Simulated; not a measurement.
Species: Pa XXVII. Configuration: [Kr] 4d10 4f14 5s2 5p3. Method: Dirac Kohn-Sham, LDA (Slater exchange, Perdew-Wang correlation), spin-unpolarised, spherical densities, point nucleus; open shells are shared between the two j in proportion to 2j + 1; speed of light set to 411.108 atomic units (3 times the physical value, a model run); computed with a radial shooting solver on a logarithmic mesh with Libxc functionals.

Normalised radial functions P(r) = r R(r) (large component), r in bohr:

r	5s1/2	5p3/2
0.0009349	0.0753	0.0019
0.001071	0.0849	0.0025
0.001227	0.0955	0.0033
0.001395	0.1065	0.0042
0.001598	0.1192	0.0054
0.001816	0.1322	0.0069
0.002081	0.1471	0.0089
0.002365	0.1620	0.0114
0.002709	0.1788	0.0147
0.003104	0.1961	0.0189
0.003528	0.2128	0.0239
0.004042	0.2303	0.0306
0.004593	0.2460	0.0384
0.005263	0.2612	0.0488
0.006029	0.2738	0.0617
0.006853	0.2819	0.0766
0.007851	0.2853	0.0958
0.008923	0.2819	0.1174
0.01022	0.2695	0.1446
0.01171	0.2459	0.1764
0.01331	0.2119	0.2105
0.01525	0.1617	0.2507
0.01733	0.1006	0.2915
0.01986	0.0212	0.3360
0.02257	-0.0651	0.3764
0.02586	-0.1648	0.4137
0.02963	-0.2656	0.4397
0.03367	-0.3522	0.4475
0.03858	-0.4228	0.4309
0.04384	-0.4560	0.3850
0.05023	-0.4420	0.2984
0.05755	-0.3661	0.1707
0.06541	-0.2347	0.0163
0.07494	-0.0391	-0.1718
0.08517	0.1775	-0.3518
0.09758	0.4050	-0.5154
0.1109	0.5717	-0.6097
0.1271	0.6469	-0.6116
0.1456	0.5759	-0.4879
0.1654	0.3635	-0.2559
0.1895	0.0120	0.0821
0.2154	-0.3699	0.4273
0.2468	-0.7236	0.7346
0.2828	-0.9083	0.8869
0.3214	-0.8509	0.8258
0.3682	-0.5264	0.5278
0.4185	-0.0279	0.0708
0.4794	0.5823	-0.5000
0.5493	1.1169	-1.0218
0.6243	1.4268	-1.3524
0.7153	1.4872	-1.4613
0.8129	1.3135	-1.3387
0.9314	0.9800	-1.0431
1.059	0.6383	-0.7114
1.213	0.3408	-0.4013
1.389	0.1500	-0.1881
1.579	0.0571	-0.0764
1.809	0.0162	-0.0235
2.056	0.0039	-0.0061
2.356	0.0006	-0.0011

5s1/2: eigenvalue -806.80 eV, 4 radial nodes at r = 0.0205, 0.0768, 0.190, 0.421 bohr, <r> = 0.697 bohr, 90 % of the charge inside 0.969 bohr. 5p3/2: eigenvalue -747.38 eV, 3 radial nodes at r = 0.0662, 0.184, 0.426 bohr, <r> = 0.718 bohr, 90 % of the charge inside 1.00 bohr.

Cost: the calculation behind this took 0.21 s of wall time on one thread (processor not recorded).
